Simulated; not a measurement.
Two isomers of C7H14: A = `C1CCCCCC1`, B = `C=C(C)CC(C)C`.

Computed with an electronic-structure code on PBE0-D4/def2-TZVP structures; ΔE is electronic, products minus reactants. CCSD(T)/CBS adds triple-zeta CCSD(T) − MP2 to the extrapolated MP2 energy (def2 sets, frozen cores). DFT in def2-TZVPP. B3LYP here is the variant with VWN-RPA as its local correlation; programs differ in this. One conformer a species, not always the lowest.

Which isomer does CCSD(T)/CBS put lower? Give the gap. (An estimate is asked.)

The program gave: A, by 11.5 kcal/mol.

Give E(B) − E(A) in kcal/mol with CCSD/def2-TZVPP, BLYP-D4, B2PLYP, B3LYP-D4, MP2/def2-TZVPP, HF/def2-TZVPP, CCSD(T)/def2-TZVPP. (An estimate is asked.)

Computed: CCSD/def2-TZVPP 12.1, BLYP-D4 6.7, B2PLYP 9.6, B3LYP-D4 9.4, MP2/def2-TZVPP 12.5, HF/def2-TZVPP 8.8, CCSD(T)/def2-TZVPP 11.5. None reverses the order clearly.

Largest T1 diagnostic: 0.009.

The D4 term adds +1.3 kcal/mol with B3LYP and +0.6 kcal/mol with PBE0; it sums over pairs of atoms, weighted by their polarisabilities, and B3LYP, whose exchange is more repulsive, gets the larger term. In def2-TZVPP, CCSD(T) changes the Hartree–Fock value by +2.6 kcal/mol (the triples alone add −0.6 kcal/mol) and MP2 changes it by +3.7 kcal/mol.

Wall-clock times of runs on species here (21 atoms): BLYP-D4/def2-TZVPP single point (2 runs), 2.5 to 3.5 s each; PBE0-D4/def2-TZVP relaxation (2 runs), 11 to 35 s each. They ran on one NVIDIA H100 GPU, with 2 threads of AMD EPYC 7R13. The hosts and some GPUs were shared, so the times are rough. The program was a development build.
